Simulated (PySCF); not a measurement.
**Spin states of BAt**

Unrestricted PBE0; B aug-cc-pVDZ, At aug-cc-pVDZ-PP with ECP60; scalar-relativistic core potentials (PySCF 2.14). Outer shells of the fragments: B 2s2 2p1; At 5d10 6s2 6p5.

Followed along the bond (rough minima from three points):

| 2Ms+1 | unpaired | ⟨S²⟩ at the start | R at minimum (Å) | Te (eV) |
| --- | --- | --- | --- | --- |
| 1 | none | 0.00 | 2.25 | 0.00 |
| 3 | σ ↑, π ↑ | 2.01 | 2.18 | 1.75 |

Solutions found at the starting distance of 2.240 Å, counted from the lowest of them; the search is not exhaustive and high or unbound solutions are not listed, so other states can lie among these:

```csv
2Ms+1,unpaired,term,E (eV),⟨S²⟩,⟨Lz²⟩,μ (D)
1,none,¹Σ⁺,0.00,0.00,0.00,1.35
3,"σ ↑, π ↑",³Π,1.77,2.01,1.01,0.62
1,"σ ↓, π ↑",mixed,2.42,1.02,1.01,1.14
3,π ↑↑,mixed,3.96,2.01,2.01,4.18
3,π ↑↑,mixed,4.19,2.01,2.01,4.10
3,σ ↑↑,³Σ⁺,4.60,2.01,0.00,-2.50
```

A term symbol is given only where ⟨S²⟩ and ⟨Lz²⟩ are close to those of a pure state; real π, δ and φ orbitals otherwise mix terms. A positive dipole means B(−)At(+).

Spin–orbit coupling is left out, which matters for elements this heavy, above all for dissociation energies. Counting both spins, an empty level lies below a filled one in some of these solutions, because spin and occupation are held.

The PySCF run behind this (2 atoms in its input) needed 7.8 s of wall time on one thread (processor not recorded).
